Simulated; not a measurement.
Abstraction of Cl: SiCl4 + C2H5ClIn → SiCl3 + C2H5Cl2In

Species: SiCl4 (silicon tetrachloride) `Cl[Si](Cl)(Cl)Cl`, singlet; C2H5ClIn `C[CH2][In][Cl]`, doublet; SiCl3 `Cl[Si](Cl)Cl`, doublet; C2H5Cl2In `C[CH2][In]([Cl])[Cl]`, singlet. A radical takes Cl: the energy is the difference in strength between the Si–Cl bond broken and the In–Cl bond made.

Shapes, held fixed at every level: PBE0-D4/def2-TZVP. Flexible molecules stand in one conformer, not always the lowest. Programs: an electronic-structure code. Electronic energies: no zero-point or thermal term.

```csv
level,kind,ΔE (kJ/mol),less CCSD(T)/def2-TZVPP
MP2/def2-TZVPP,perturbation theory,+72.2,+0.6
HF/def2-TZVPP,Hartree–Fock,+55.7,-15.9
B3LYP-D4/def2-TZVPP,global hybrid,+82.7,+11.1
PBE0-D4/def2-TZVPP,global hybrid,+74.1,+2.5
wB97M-V/def2-TZVPP,range-separated hybrid,+79.8,+8.2
wB97X-V/def2-TZVPP,range-separated hybrid,+70.3,-1.3
B2PLYP/def2-TZVPP,double hybrid,+73.9,+2.3
CCSD(T)/def2-TZVPP,coupled cluster or CI,+71.6,0.0
```

The highest level, CCSD(T)/def2-TZVPP, gives ΔE = +71.6 kJ/mol; the levels span +55.7 to +82.7. The column of differences is taken from that level and isn't an error. No measured value is set beside it here. Spin contamination: C2H5ClIn (⟨S²⟩ up to 0.80). Open shells run unrestricted. For atoms past krypton def2 sets carry core potentials with scalar relativity. Outer-core shells of In are correlated, in sets that cover them unevenly.

Timing: 26 timed runs behind this (inputs of 4 to 10 atoms) took 3.9 to 97 s of wall time each (median 14 s), on 2 threads of AMD EPYC 7R13 (where recorded), plus one NVIDIA H100 GPU for 2 of the runs. Some hosts and some GPUs were shared, and the program was a development build.
